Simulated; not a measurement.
Question: Species: Ts. Configuration: [Rn] 5f14 6d10 7s1 7p5 7d1 (a chosen configuration; the ground configuration is not known). Calculated with a radial shooting solver on a logarithmic mesh with Libxc functionals: Dirac Kohn-Sham, PBE, spin-unpolarised, spherical densities, point nucleus; open shells fill j = l - 1/2 first.

Spin-orbit splittings of the eigenvalues, e(l+1/2) - e(l-1/2), with zeta = 2 splitting/(2l+1) and mean radii in bohr:

shell  occ.  splitting (eV)  zeta (eV)  <r> j=l-1/2  <r> j=l+1/2
2p        6           14180       9455      0.02787      0.04239
3p        6            3463       2309      0.09003       0.1159
3d       10           547.1      218.8      0.09854       0.1053
4p        6            1002      667.9       0.2056       0.2523
4d       10           150.8      60.34       0.2431       0.2549
4f       14           45.02      12.86       0.2338       0.2393
5p        6           296.2      197.5       0.4183       0.5073
5d       10           39.84      15.94       0.5310       0.5558
5f       14           9.128      2.608       0.6203       0.6347
6p        6           69.34      46.23       0.8654        1.080
6d       10               ?          ?        1.302        1.385
7p        5           8.889      5.926        2.131        2.904
7d        1          0.1053    0.04214        7.301        8.157

Estimate the 6d splitting.

Answer: 6.311 eV (zeta = 2.524 eV).

Timing: the run behind this needed 0.36 s (wall time) on one thread (processor not recorded).
